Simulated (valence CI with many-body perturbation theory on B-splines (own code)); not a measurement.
## Og111+: what each term of the Hamiltonian does

Calculated by relativistic CI+MBPT: five valence electrons over a frozen Dirac-Fock core [He], radial functions for each j: 9 s, 9 p, 8 d, 6 f, 3 g, 1 h, with the one-electron correlation potential Σ1 (screened to all orders), the two-electron term Σ2, the three-electron term Σ3, Breit, model QED; selected single and double excitations, second order for the rest (own B-spline code, finite nucleus).

No measured spectrum was set against this ion. As an estimate, large intervals hold to a few tenths of a per cent, small ones and those within an open d or f shell to about a per cent. Among the levels kept, up to 590 cm⁻¹ of a level comes from second order outside the variational space, and about a tenth of that is noise between levels of different J, which matters for small intervals. The start configuration was taken from a lighter ion of the sequence.

Each rung adds one term. CI alone is the Dirac-Coulomb CI over the frozen core; QED comes last and gives the full result, which names the levels. Energies are above (2s^2 2p1/2^2 2p3/2) J=3/2 on the same rung, in eV.

Levels are named by their leading jj configuration (3d3/2^4 stands for four electrons in 3d with j = 3/2), which in mixed levels can hold well under half, so a name can repeat and another be missing. Letters in brackets count levels of one name in rising energy.

```tsv
Level	CI alone	+ Σ1	+ Σ2	+ Σ3	+ Breit	Full
(2s^2 2p1/2 2p3/2^2) J=3/2	15352	15354	15354	15354	15159	15145
(2s^2 2p1/2 2p3/2^2) J=5/2	15401	15403	15403	15402	15165	15151
(2s^2 2p1/2 2p3/2^2) J=1/2	15473	15475	15476	15475	15294	15280
(2s 2p1/2^2 2p3/2^2) J=5/2	15868	15868	15867	15866	15767	15659
(2s 2p1/2^2 2p3/2^2) J=1/2	16040	16040	16039	16038	15990	15883
(2s 2p1/2^2 2p3/2^2) J=3/2	16068	16068	16067	16066	15996	15888
(2s^2 2p1/2^2 3s) J=1/2	20483	20483	20484	20484	20469	20481
(2s^2 2p1/2^2 3p1/2) J=1/2	20639	20638	20639	20638	20659	20643
(2s^2 2p1/2^2 3p3/2) J=3/2	25155	25155	25155	25155	25122	25105
(2s^2 2p1/2^2 3d3/2) J=3/2	25310	25310	25311	25310	25280	25257
(2s^2 2p1/2^2 3d5/2) J=5/2	26148	26148	26149	26148	26103	26081
(2s^2 2p3/2^3) J=3/2	30938	30941	30941	30940	30581	30551
(2s 2p1/2 2p3/2^3) J=3/2 [a]	31300	31301	31301	31300	31045	30923
(2s 2p1/2 2p3/2^3) J=5/2	31386	31388	31387	31386	31072	30950
(2s 2p1/2 2p3/2^3) J=3/2 [b]	31520	31521	31521	31520	31244	31121
(2s 2p1/2 2p3/2^3) J=1/2	31507	31509	31508	31507	31250	31127
(2p1/2^2 2p3/2^3) J=3/2	32068	32068	32067	32065	31930	31716
(2s^2 2p1/2^2 4s) J=1/2	32244	32244	32244	32244	32205	32195
(2s^2 2p1/2^2 4p1/2) J=1/2	32305	32305	32306	32306	32274	32253
```

(1) How does the ionisation energy move along the ladder, and which term matters most?

## Answers

(1) CI alone 45524, + Σ1 45524, + Σ2 45525, + Σ3 45524, + Breit 45477, + QED 45453 eV. The largest step is Breit, -47 eV.

Cost: the run behind this took 2 min of wall time on one thread of Arm Neoverse V2. The host was shared, so the time is rough.
